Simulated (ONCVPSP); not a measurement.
gallium: excitation energies, all-electron against ONCV

gallium, optimised norm-conserving Vanderbilt (ONCV), made with ONCVPSP 4.0.1 (PBE, fully relativistic). Core [Ar], reference 3d10 4s2 4p1. Waves: 4s: rc 1.82 bohr, ncon 5, nbas 10, qcut 3.7 1/bohr, 2 projectors, debl 3.9 Ha; 4p: rc 2.50 bohr, ncon 3, nbas 6, qcut 3.5 1/bohr, 2 projectors, debl 3 Ha; 3d: rc 1.14 bohr, ncon 4, nbas 8, qcut 16.1 1/bohr, 2 projectors, debl 3.3 Ha. Local part: polynomial inside 1.02 bohr (lpopt 5, dvloc0 1 Ha). Core correction: Teter function, fcfact 2.75, rcfact 1.6.

Open shells are filled in proportion to 2j + 1.

Energies are relative to the spin-unpolarised reference configuration 3d10 4s2 4p1; without spin polarisation the order of configurations can differ from experiment. Not all tests gave a result: 1 of 4 tests not solved or not reliable.

| valence configuration | charge | ΔE all-electron (eV) | error AE − PS (meV) |
| --- | --- | --- | --- |
| 3d10 4s2 4p0 | +1 | 5.690 | -0.2 |
| 3d10 4s1 4p0 | +2 | 26.818 | +5.7 |
| 3d10 4s2 4p0.5 | +0.5 | 2.031 | +0.1 |

Note: no bound ghost flagged; GHOST(+) flagged for s at 44.5 eV, p3/2 at 119.2 eV, p1/2 at 120.5 eV.

Run time: the ONCVPSP run behind this took 6.7 s on one thread (processor not recorded).
